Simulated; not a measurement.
The gradient vanishes at this geometry of hydrogen telluride (point group Cs).

```xyz
3

Te    -0.2405     1.0386    -0.0182
H     -1.1731    -0.3507    -0.0082
H      1.4136    -0.6879     0.0266
```
Charge 0, spin multiplicity 3.

Minimum or saddle, according to PBE/def2-TZVP with def2 ECPs, unrestricted?

Minimum, but not of the intact molecule: one Te–H bond has opened, leaving an HTe···H complex. Harmonic wavenumbers (cm⁻¹): 424, 479, 2070. At this level the state lies 70.7 kcal/mol above the end found at multiplicity 1. At this point <S²> = 2.01.  Spin–orbit coupling is left out, which matters for heavy atoms.
